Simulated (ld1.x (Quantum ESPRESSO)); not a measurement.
Scattering properties, ultrasoft potential for chromium (Cr)

```
Element                 : Cr (Z = 24)
Generator               : ld1.x (Quantum ESPRESSO) 7.5
Type                    : ultrasoft
Functional              : PBE
Relativity              : scalar-relativistic
Frozen core             : [Ar]
Valence charge          : 6
Reference configuration : 3d5 4s1 4p0
Partial waves           : 4s (bound): rcut 2.75, rcutus 2.90 bohr; 4s channel at 0.45 Ry: rcut 2.75, rcutus 2.90 bohr; 4p (bound, empty): rcut 2.90, rcutus 3.90 bohr; 4p channel at 3.5 Ry: rcut 2.90, rcutus 3.90 bohr; 3d (bound): rcut 1.40, rcutus 1.85 bohr; 3d channel at 5.15 Ry: rcut 1.40, rcutus 1.85 bohr
Local potential         : all-electron potential smoothed inside 1.50 bohr (lloc = -1)
Core correction         : Bessel-smoothed model core inside 1.65 bohr
Augmentation charge     : built from norm-conserving waves at rcut, not smoothed further
```

The phase is arctan(r·u′/u) with u = r·R(r), unwrapped; energies in Ry, scanned from -2 to 5 Ry. A pole is an energy at which the radial function vanishes at the test radius. The pseudo phase is shifted by a multiple of π to meet the all-electron one at the reference energy, and phase errors are pseudo minus all-electron; the curves can meet again beyond the range given. Levels narrower than the energy grid can be missing from the lists of poles.

| channel | radius (bohr) | reference energy (Ry) | poles, all-electron | poles, pseudo | unbroken range about the reference energy with phases within 0.05 rad | phase error 1 Ry above the reference energy (rad) |
| --- | --- | --- | --- | --- | --- | --- |
| s | 4.22 | -0.29 | 0.03, 2.68 | 0.03, 2.67 | below 4.1 | -0.000 |
| p | 4.22 | -0.07 | 0.52, 3.26 | 0.54, 3.44 | below 1.1 | +0.025 |
| d | 4.22 | -0.21 | -0.18, 1.46, 4.28 | -0.18, 1.62 | below 0.3 | +0.101 |

A Bessel basis up to 400 Ry misses an occupied level by 0.27 Ry, so cutoffs were not judged. Note: ghost state, extra bound levels that the all-electron valence spectrum of the same l lacks: s at -54.2 eV (other channels not judged).

Phases in the d channel:

```csv
E (Ry),all-electron,pseudo
-2.00,1.407,1.407
-1.52,1.383,1.383
-1.04,1.347,1.347
-0.56,1.266,1.267
-0.08,-1.839,-1.836
0.40,-2.535,-2.458
0.88,-4.401,-4.328
1.36,-4.684,-4.644
1.84,-4.814,-4.760
2.32,-5.026,-4.864
2.80,-6.881,-5.102
3.28,-7.666,-6.892
3.76,-7.789,-7.626
4.24,-7.850,-7.754
4.72,-7.899,-7.812
```

Time and hardware: the calculation behind this took 1.3 s (wall time) on one thread (processor not recorded).
